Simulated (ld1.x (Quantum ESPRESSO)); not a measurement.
## Pseudopotential generation for lithium (Li): PAW, PBE, non-relativistic.

Input for ld1.x (Quantum ESPRESSO) 7.5:

```
&input
   title='Li', zed=3., rel=0, dft='PBE', iswitch=3,
   config='[He] 2s0.5 2p0.5 3d-2',
   nld=3, rlderiv=4.75, eminld=-6.0, emaxld=5.0, deld=0.02
 /
 &inputp
   pseudotype=3, lpaw=.true., tm=.true., lloc=-1, rcloc=1.10,
   nlcc=.false.,
   which_augfun='BESSEL', rmatch_augfun=1.10,
   file_pseudopw='Li.UPF', file_wfcaegen='ae.wfc', file_wfcncgen='nc.wfc', file_beta='beta', file_chi='chi', file_wfcusgen='us.wfc'
 /
5
1S  1  0   2.00   0.00  1.10  1.15  0.0
2S  2  0   0.50   0.00  1.10  1.15  0.0
2P  2  1   0.50   0.00  3.30  4.40  0.0
2P  2  1   0.00   3.85  3.30  4.40  0.0
3D  3  2  -2.00  -0.05  2.95  4.05  0.0
 &test
   configts(1)='1s2 2s0.5 2p0.5'
 /
```

Command:

```bash
ld1.x < Li.in > Li.out
```

The program printed (shortened: banner, matrices, multipoles, cross overlaps and the repeated all-electron block are left out):

```
Program LD1 v.7.5

     !!!!!!!!!!!!!!!!!!! WARNING !!!!!!!!!!!!!!!!!!!!!!!
     Message from routine ld1_readin:
     US requires at least two energies per channel 3D
     !!!!!!!!!!!!!!!!!!!!!!!!!!!!!!!!!!!!!!!!!!!!!!!!!!!
     --------------------------- All-electron run ----------------------------

     Li

     atomic number is  3.00
     dft =PBE   lsd =0 sic =0 latt =0  beta=0.20 tr2=1.0E-14
     Exchange-correlation= PBE
                           (   1   4   3   4   0   0   0)
     mesh =1017 r(mesh) =  99.62247 a.u. xmin = -7.00 dx = 0.01250
     1 Ry =  13.60569312 eV

     n l     nl                  e(Ry)          e(Ha)          e(eV)
     1 0     1S 1( 2.00)        -3.8676        -1.9338       -52.6219
     2 0     2S 1( 0.50)        -0.2304        -0.1152        -3.1354
     2 1     2P 1( 0.50)        -0.0990        -0.0495        -1.3466

     final scf error:  4.3E-15 reached in  21 iterations

     Etot =     -14.837244 Ry,      -7.418622 Ha,    -201.870983 eV

     Ekin =      14.740064 Ry,       7.370032 Ha,     200.548793 eV
     Encl =     -33.958565 Ry,     -16.979282 Ha,    -462.029810 eV
     Eh   =       7.921298 Ry,       3.960649 Ha,     107.774753 eV
     Exc  =      -3.540042 Ry,      -1.770021 Ha,     -48.164719 eV

     normalization and overlap integrals

     s(1S/1S) =  1.000000  <r> =   0.5814  <r2> =    0.4647  r(max) =   0.3593
     s(2S/2S) =  1.000000  <r> =   3.8890  <r2> =   18.0293  r(max) =   3.1233
     s(2P/2P) =  1.000000  <r> =   4.9588  <r2> =   30.3883  r(max) =   3.8628

     ------------------------ End of All-electron run ------------------------

     --------------------- Generating PAW atomic setup --------------------

      Generating local potential from pseudized AE potential:
      Matching radius rcloc =   1.1000

      Local pseudo, rcloc= 1.107 Estimated cut-off energy=    18.93 Ry

      Computing core charge for PAW:
      Integrated core pseudo-charge :   0.00
      Wfc-us  1S rcutus= 1.163  Estimated cut-off energy=    37.80 Ry
      Wfc-us  2S rcutus= 1.163  Estimated cut-off energy=    81.83 Ry
      Wfc-us  2P rcutus= 4.377  Estimated cut-off energy=     3.96 Ry
      Wfc-us  2P rcutus= 4.377  Estimated cut-off energy=     5.06 Ry
      Wfc-us  3D rcutus= 4.061  Estimated cut-off energy=     6.18 Ry

     Required augmentation: BESSEL   radius:    1.100000
     Suggested rho cutoff for augmentation:  81.06 Ry

     Estimated PAW energy =  -14.837245 Ryd

     ------------------- End of pseudopotential generation -------------------

     Computing logarithmic derivative in   4.74769
     Computing logarithmic derivative in   4.74769
     Computing the partial wave expansion
     R is outside the sphere for l=    0 j= 0.00
     R is outside the sphere for l=    0 j= 0.00
     R is outside the sphere for l=    1 j= 0.00
     R is outside the sphere for l=    1 j= 0.00
     R is outside the sphere for l=    2 j= 0.00

     ---------------------- Testing the pseudopotential ----------------------

     Li

     atomic number is  3.00   valence charge is  3.00
     dft = SLA  PW   PBX  PBC   lsd =0 sic =0 latt =0  beta=0.20 tr2=1.0E-14
     mesh =1017 r(mesh) =  99.62247 xmin = -7.00 dx = 0.01250

     n l     nl             e AE (Ry)        e PS (Ry)    De AE-PS (Ry)
     1 0     1S   1( 2.00)       -3.86764       -3.86764       -0.00000
     2 0     2S   1( 0.50)       -0.23045       -0.23045       -0.00000
     2 1     2P   1( 0.50)       -0.09897       -0.09897       -0.00000

     eps = 1.5E-15  iter =  3

     Etot =     -14.837244 Ry,      -7.418622 Ha,    -201.870983 eV
     Etotps =   -14.837243 Ry,      -7.418622 Ha,    -201.870979 eV

     Ekin =      14.740078 Ry,       7.370039 Ha,     200.548972 eV
     Encl =     -33.958579 Ry,     -16.979290 Ha,    -462.030007 eV
     Ehrt =       7.921300 Ry,       3.960650 Ha,     107.774778 eV
     Ecxc =      -3.540042 Ry,      -1.770021 Ha,     -48.164722 eV

     ---------------------- End of pseudopotential test ----------------------
```

Note: ghost state, extra bound levels that the all-electron valence spectrum of the same l lacks: p at -337.7 eV (d not tested). A true bound ghost makes a file unfit for plane-wave use. Its overlap operator is not positive definite in a basis up to 400 Ry (lowest eigenvalue d -134.01), so the file is unfit for use: the generalised eigenproblem breaks down once the basis is large enough, and its test numbers describe a broken file.

Generation and configuration tests took about 2.8 s on one core of a shared server CPU.
